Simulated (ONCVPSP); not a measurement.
# PBE ONCV dataset for uranium (U), scalar-relativistic all-electron reference.

- Element: U (Z = 92)
- Generator: ONCVPSP 4.0.1
- Type: optimised norm-conserving Vanderbilt (ONCV)
- Functional: PBE
- Relativity: scalar-relativistic
- Frozen core: [Xe] 4f14 5d10
- Valence charge: 14
- Reference configuration: 5f3 6s2 6p6 6d1 7s1.5 7p0.5
- Partial waves: 6s+7s: rc 1.95 bohr, ncon 3, nbas 7, qcut 7 1/bohr, 2 projectors; 6p+7p: rc 2.40 bohr, ncon 4, nbas 9, qcut 5.1 1/bohr, 2 projectors; 6d: rc 4.00 bohr, ncon 4, nbas 8, qcut 4.4 1/bohr, 3 projectors, debl 1.9 Ha; 5f: rc 1.85 bohr, ncon 4, nbas 9, qcut 7.6 1/bohr, 2 projectors, debl 3.5 Ha
- Local potential: polynomial inside 1.25 bohr (lpopt 5, dvloc0 3 Ha)
- Core correction: none

All-electron outer shells of the reference configuration (PBE, scalar-relativistic, ld1.x):

```
shell  level (eV)  outermost node (bohr)  outermost maximum (bohr)
   5p     -207.92                   0.41                      0.71
   5d      -99.69                   0.43                      0.80
   6s      -48.58                   0.78                      1.35
   6p      -23.96                   0.89                      1.61
   7s       -4.68                   1.75                      3.46
   5f       -4.05                   0.44                      1.05
   6d       -2.88                   1.07                      2.38
   7p       -1.49                   2.21                      4.91
```

Task: Is a potential produced?

Result: No. ONCVPSP 4.0.1 stopped with "ERROR pspot: first pseudo wave function has node, program will stop": the optimised pseudo-wave of the first projector has a node, so the radial equation cannot be inverted for a potential. It happened in the s channel.

Timing: the ONCVPSP run behind this lasted 0.28 s of wall time on one thread (processor not recorded).
